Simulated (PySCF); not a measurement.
[Dy(C4H4)2]− at several levels of theory

Computed with PySCF 2.14.0 (density fitting, no spin-orbit coupling) at the geometry relaxed with r2SCAN:

```xyz
17
[Dy(C4H4)2]− (singlet in the valence; each metal's 4f electrons, 9 of them, lie in its core potential, out of spins and levels)
Dy   -0.0105    0.7325   -0.0067
C     1.0139    0.2509    2.3101
C    -0.2535    0.9879    2.4662
C    -0.9739   -0.2579    2.0780
C     0.3056   -0.9448    1.9448
H     2.0748    0.5240    2.3859
H    -0.5375    1.7615    3.1900
H    -1.9855   -0.6150    2.2948
H     0.6076   -1.9185    1.5382
C     0.9884   -0.2921   -2.0552
C    -0.2828   -0.9959   -1.9273
C    -1.0036    0.1807   -2.3269
C     0.2539    0.9349   -2.4804
H     2.0067   -0.6398   -2.2579
H    -0.5765   -1.9679   -1.5097
H    -2.0678    0.4342   -2.4234
H     0.5364    1.6932   -3.2206
```

```
 level                                                 basis    state  HOMO (eV)  gap (eV)  charge on Dy1 (e)  population of f-type functions on Dy1 (polarisation alone where 4f lies in the core)  dipole about the centre of mass (D)  largest force component (eV/Å)
r2SCAN     Dy lcecp-1-SVP with ECP55, C def2-SVP, H def2-SVP  singlet       0.57      1.72               0.54                                                                                  0.04                                 3.81                            0.04
r2SCAN  Dy lcecp-1-TZVP with ECP55, C def2-TZVP, H def2-TZVP  singlet       0.45      1.73               1.03                                                                                  0.04                                 3.99                            0.34
```

In the lcecp rows the 4f levels are missing from HOMO and gap, and the state counts the valence alone.

Charges are Mulliken's, which hang on the basis. The relaxation used the grid (50, 194), these runs (75, 302) or, all-electron (x2c bases, spin-free X2C Hamiltonian), (99, 590).

Task: Order these levels, in the first row's basis, by the HOMO–LUMO gap they give here, smallest first.
A. PBE
B. M06-L
C. CAM-B3LYP
D. TPSSh

Result: A (1.23 eV), B (1.96 eV), D (2.03 eV), C (4.61 eV).

Task: And their other results?

Result: 
| level | state | HOMO (eV) | gap (eV) | charge on Dy1 (e) | population of f-type functions on Dy1 (polarisation alone where 4f lies in the core) | dipole about the centre of mass (D) | largest force component (eV/Å) |
| --- | --- | --- | --- | --- | --- | --- | --- |
| PBE | singlet | 0.73 | 1.23 | 0.33 | 0.04 | 3.64 | 0.22 |
| TPSSh | singlet | 0.37 | 2.03 | 0.52 | 0.04 | 3.71 | 0.06 |
| CAM-B3LYP | singlet | -1.35 | 4.61 | 0.44 | 0.04 | 3.62 | 0.36 |
| M06-L | singlet | 0.62 | 1.96 | 0.77 | 0.04 | 4.03 | 0.35 |

In the first row's basis the gap widens with exact exchange: 1.2 to 2.0 eV for PBE, r2SCAN, M06-L (none); 2.0 eV for TPSSh (a fixed share); 4.6 eV for CAM-B3LYP (rising or full at long range).

No frequency check is given that shows the relaxed geometry to be a minimum. An lcecp potential fixes the number of 4f electrons, so in runs with it no electron can move into or out of that shell.

The highest filled level of some runs lies above zero, as often for anions with such functionals and bases.

Cost: 6 timed runs behind this (inputs of 17 atoms) took 22 to 94 s of wall time each (median 28 s), on 4 threads of Arm Neoverse V2. The hosts were shared with other jobs, which can slow a run.
